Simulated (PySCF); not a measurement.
**Computed properties of AgF, SMILES [Ag][F], multiplicity 1**

AgF, SMILES [F][Ag], multiplicity 1. Geometry optimised at B3LYP-D3(BJ)/def2-TZVPD. The spin state was assumed, not searched. The def2 effective core potentials stand for the cores of Ag; spin–orbit coupling is left out. The values are those of a single conformer. All values are computed for the isolated molecule unless a solvent is named; none is compared with measurement here.

**Structure.** The optimised structure has C∞v symmetry. All 1 harmonic modes at B3LYP-D3(BJ)/def2-TZVPD (PySCF) are real, so it is a minimum.

**Vibrations.** The strongest infrared lines (harmonic, unscaled, degenerate partners summed) lie at 486 cm⁻¹ (48 km/mol, F 85 %, Ag 15 %). The softest mode is at 486 cm⁻¹ and the zero-point energy is 0.7 kcal/mol.

**Electronic structure.** HF/def2-TZVPD (PySCF) places the frontier levels at -11.79 and -0.50 eV, a gap of 11.29 eV, and gives a dipole moment of 7.13 D and a mean polarisability of 16.4 bohr³. PBE/def2-TZVPD (PySCF) at the same geometry gives -6.60 and -4.25 eV, so its gap is 8.94 eV narrower. An orbital gap is neither the optical nor the fundamental gap.

**Excitations.** TDDFT-CAM-B3LYP/def2-TZVPD (PySCF) has S1 at 3.42 eV (362 nm, f = 0.011, weak); the most intense of the 10 singlets computed lies at 6.85 eV (f = 0.19). Strengths of degenerate partners are summed. T1 (TDA) is at 2.58 eV. TDDFT-PBE/def2-TZVPD (PySCF) puts S1 at 2.52 eV. So CAM-B3LYP has no vertical singlet excitation in the visible range (under 3.1 eV), while PBE does.
